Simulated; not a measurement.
Reactions of C2H3F2GaSi, SMILES `C#C[Si](F)(F)[GaH2]`.

Isolated molecules relaxed with PBE0-D4/def2-TZVP; ΔE leaves out vibrations. CCSD(T)/CBS adds triple-zeta CCSD(T) − MP2 to the extrapolated MP2 energy (def2 sets, frozen cores). This one scheme is used for every species, atoms too. For atomizations the MP2-based limit and the directly extrapolated one differ by several kJ/mol either way, and by 10 to 25 for some Ge, Se and Sn compounds, so smaller differences from it don't rank the levels. No spin–orbit coupling; open shells (•) take unrestricted orbitals. Spin–orbit coupling would lower the free atoms: a little for C, F, Si; clearly for Ga. For Ga, Se outer-core shells are correlated without core-valence functions, so the limit isn't a true one: a few kJ/mol of doubt a bond, and 10 to 20 or more in all where bonds break to atoms. Scalar relativity is left out up to krypton. One conformer a species, not always the lowest. Close contacts that the SMILES don't draw, and that count in the energies: Ga···O 2.10 Å in `[CH3][Al]([OH])[Se][GaH2]`.

Problem. Order these by ΔE at CCSD(T)/CBS, lowest first. (Estimate.)
A. `C#C[Si](F)(F)[GaH2]` → 2 C• + 2 F• + Ga• + 3 H• + Si•
B. `C#C[Si](F)(F)[GaH2]` → `F[Si]F` + `C#[C][GaH2]`
C. `C#C[Si](F)(F)[GaH2]` + `CN[SiH3]` → `C[N]([SiH3])[GaH2]` + `C#C[SiH](F)F`
D. `C#C[Si](F)(F)[GaH2]` + H₂ → `C#C[SiH](F)F` + `[GaH3]`
E. `C#C[Si](F)(F)[GaH2]` + `[CH3][Al]([OH])[SeH]` → `[CH3][Al]([OH])[Se][GaH2]` + `C#C[SiH](F)F`
F. `C#C[Si](F)(F)[GaH2]` + `C#C` → `C#C[Si](F)(F)C#C` + `[GaH3]`
G. `C#C[Si](F)(F)[GaH2]` → `[GaH2]`• + `C#C[Si](F)F`•
H. `C#C[Si](F)(F)[GaH2]` + `N#CO` → `N#C[O][GaH2]` + `C#C[SiH](F)F`

Solution. E (-37.4 kcal/mol), H (-25.1 kcal/mol), C (-16.4 kcal/mol), F (-8.7 kcal/mol), D (-3.5 kcal/mol), B (+33.7 kcal/mol), G (+78.0 kcal/mol), A (+832.3 kcal/mol).

Largest T1 diagnostic: 0.017, for `C#C[Si](F)F`•.

Wall-clock times of runs on species here (2 to 12 atoms): PBE0-D4/def2-TZVP relaxation (16 runs), 0.15 s to 1.7 min each on 2 to 4 threads, plus one NVIDIA H100 GPU for one of the runs; PBE0-D4/def2-TZVP vibrational analysis (15 runs), 0.15 s to 3.2 min each on 2 to 4 threads, plus one NVIDIA H100 GPU for one of the runs. They ran on various AMD EPYC, Arm Neoverse and Intel Xeon processors (where recorded). Some hosts and some GPUs were shared, and the program was a development build.
